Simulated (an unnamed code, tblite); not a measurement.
Forces on Nb3C3 at its PBE0-D4/def2-SVP geometry. The state is a doublet with charge 0.

In the def2 sets Nb takes a core potential; there is no spin–orbit coupling. The xTB rows come from tblite. At PBE-D4/def2-TZVP the charge 0 doublet is spin-contaminated (final ⟨S²⟩ up to 1.09, 0.75 for a pure state). Another isomer (doublet) lies 1.42 eV lower at PBE0-D4/def2-TZVP; other spin states weren't run for this one.

GFN1-xTB (tblite), largest force 20.89 eV/Å:

```xyz
6
positions Å, forces eV/Å
Nb    0.367   -0.288   -0.922    0.049   -0.470   -0.997
Nb    2.398    1.053   -0.252   14.991   -0.243  -14.543
Nb    0.888    1.176    1.404  -12.460    1.439   14.454
C    -0.659    0.098    0.805   -3.342   -1.675   -0.004
C    -1.515   -1.326   -1.088    0.092    0.835    1.518
C    -1.479   -0.711    0.053    0.669    0.114   -0.428
```

GFN2-xTB (tblite), largest force 16.64 eV/Å:

```
Nb -0.262 -2.419 -4.453
Nb 12.772 0.713 -10.646
Nb -9.004 2.298 12.886
C -3.503 -1.345 0.772
C -0.030 0.547 1.083
C 0.026 0.207 0.358
```

PBE-D4/def2-TZVP (unnamed code), largest force 0.80 eV/Å:

```
Nb 0.730 0.289 -0.151
Nb 0.053 -0.160 -0.350
Nb -0.065 0.065 0.177
C -0.301 0.019 0.324
C -0.093 -0.282 -0.447
C -0.323 0.069 0.447
```

Wall time with 6 atoms in the input: PBE-D4/def2-TZVP single point in the unnamed code, 12 s on 4 threads on Arm Neoverse V2. Time covers all that its run computed. The hosts were shared, and the unnamed code was a development build.
